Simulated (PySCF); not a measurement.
PySCF was given this input:
```python
from pyscf import gto, scf, cc

mol = gto.M(
    atom='''
O    -1.362072    0.106505   -1.230126
S    -0.704177    0.048730    0.028551
O    -1.323893   -0.531401    1.158800
O    -0.195396    1.517993    0.396410
C     0.930695   -0.748215   -0.201787
F     1.603263   -0.748251    0.937058
F     1.615192   -0.044202   -1.101255
H    -0.232540    2.096911   -0.368992
''',
    basis='sto-3g',
    charge=0,
    spin=1,
    verbose=4,
)

mf = scf.UHF(mol)
mf.kernel()

mycc = cc.CCSD(mf, frozen=11)
mycc.kernel()
et = mycc.ccsd_t()
print('E(CCSD(T)) = %.10f' % (mycc.e_tot + et))
```

Question: What does this run give for the SCF-reference Mulliken (on the basis functions themselves) charges in atom order, total energy, SCF-reference <S^2>?

Answer: 
```yaml
SCF-reference Mulliken (on the basis functions themselves) charges in atom order: O1 -0.57, S2 1.37, O3 -0.55, O4 -0.42, C5 0.18, F6 -0.12, F7 -0.13, H8 0.23
total_energy: -848.5547 Eh
SCF-reference <S^2>: 0.756
```

These values belong to the state on which the SCF converged, which isn't shown to be the lowest.
